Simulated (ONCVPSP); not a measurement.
## polonium: ONCV pseudisation with LDA (Perdew-Wang 92), scalar-relativistic reference atom.

Po, optimised norm-conserving Vanderbilt (ONCV), made with ONCVPSP 4.0.1 (LDA (Perdew-Wang 92), scalar-relativistic). Core [Kr] 4d10 4f14, reference 5s2 5p6 5d10 6s2 6p2.5 (charge +1.5). Waves: 5s+6s: rc 1.45 bohr, ncon 5, nbas 10, qcut 7 1/bohr, 2 projectors; 5p+6p: rc 1.55 bohr, ncon 3, nbas 8, qcut 7.1 1/bohr, 3 projectors, debl 2.2 Ha; 5d: rc 1.70 bohr, ncon 3, nbas 8, qcut 11.2 1/bohr, 3 projectors, debl 3.4 Ha. Local part: polynomial inside 1.10 bohr (lpopt 5, dvloc0 6 Ha). Core correction: none.

Poles of the logarithmic derivatives, all-electron (AE) and pseudo (PS). s: poles at -6.5 (AE) and -6.5 (PS) Ha. p: poles at -4.0 (AE) and -4.0 (PS) Ha. d: poles at -1.1 (AE) and -1.1 (PS) Ha. Test radii: s 1.47, p 1.57, d 1.72 bohr.

- Cutoffs needed: 30 Ha and 129 Ha (the cutoffs (Ha) at which the residual kinetic energy of the hardest occupied pseudo-wave falls to 1 and 0.1 mHa per electron)
- Ghost test: no bound ghost flagged; GHOST(+) flagged for s at 259.9 eV
- Largest excitation error: -607 meV (all-electron minus pseudo) for 5s1 5p6 5d10 6s2 6p4, out of 4 test configurations

Timing: the ONCVPSP run behind this took 6.8 s of wall time on one thread (processor not recorded).
